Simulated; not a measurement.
All-electron atom: Mt in [Rn] 5f14 6d7 7s2 (a chosen configuration; the ground configuration is not known).

Calculated with a radial shooting solver on a logarithmic mesh with Libxc functionals: scalar-relativistic Kohn-Sham, PBEsol, spin-polarised, spherical densities, point nucleus; open shells are filled with parallel spins first (spin-orbit coupling, left out, can overturn this in heavy ions).

Energy parts (eV):
total: -1188932.08
kinetic: 1560433.32
electron-nucleus: -3158655.48
Hartree: 426694.90
exchange-correlation: -17404.81

Orbitals (lengths in bohr, moments of r in powers of bohr; <r^-3> diverges for s and p1/2):
orbital	occ.	eigenvalue (eV)	<r^4>	<r>	<r^-3>
1s up	1	-179582.8	7.257e-08	0.01026	-
1s down	1	-179582.8	7.257e-08	0.01026	-
2s up	1	-36075.03	9.016e-06	0.04312	-
2s down	1	-36074.95	9.016e-06	0.04312	-
2p up	3	-27444.61	0.00001058	0.04307	102100
2p down	3	-27444.54	0.00001058	0.04307	102100
3s up	1	-9583.682	0.0003209	0.1124	-
3s down	1	-9583.648	0.0003209	0.1124	-
3p up	3	-7276.412	0.0004645	0.1217	26550
3p down	3	-7276.378	0.0004644	0.1217	26550
3d up	5	-5830.179	0.0003718	0.1120	2419
3d down	5	-5830.120	0.0003718	0.1120	2419
4s up	1	-2688.879	0.006042	0.2402	-
4s down	1	-2688.810	0.006042	0.2402	-
4p up	3	-1943.409	0.009659	0.2684	7609
4p down	3	-1943.346	0.009658	0.2684	7609
4d up	5	-1392.783	0.01176	0.2771	651.0
4d down	5	-1392.709	0.01176	0.2771	651.0
4f up	7	-869.5665	0.01093	0.2640	152.5
4f down	7	-869.4955	0.01093	0.2640	152.5
5s up	1	-673.9139	0.08970	0.4769	-
5s down	1	-673.7535	0.08971	0.4769	-
5p up	3	-428.4116	0.1635	0.5509	2125
5p down	3	-428.2694	0.1634	0.5509	2124
5d up	5	-230.8693	0.2892	0.6253	158.3
5d down	5	-230.7247	0.2885	0.6251	158.3
5f up	7	-49.8991	0.8789	0.7771	25.22
5f down	7	-49.5815	0.8593	0.7744	25.34
6s up	1	-113.4342	1.730	0.9964	-
6s down	1	-112.7740	1.706	0.9933	-
6p up	3	-51.0975	4.713	1.262	385.4
6p down	3	-49.8425	4.636	1.256	391.9
6d up	5	-6.5462	39.32	1.968	13.93
6d down	2	-4.9978	47.81	2.018	13.64
7s up	1	-8.7499	97.70	2.637	-
7s down	1	-7.5480	114.4	2.719	-

The highest occupied level is 6d down at -4.998 eV. The density falls to 0.001 e/bohr^3 at r = 4.52 bohr.

The calculation behind this took 0.57 s on one thread (processor not recorded).
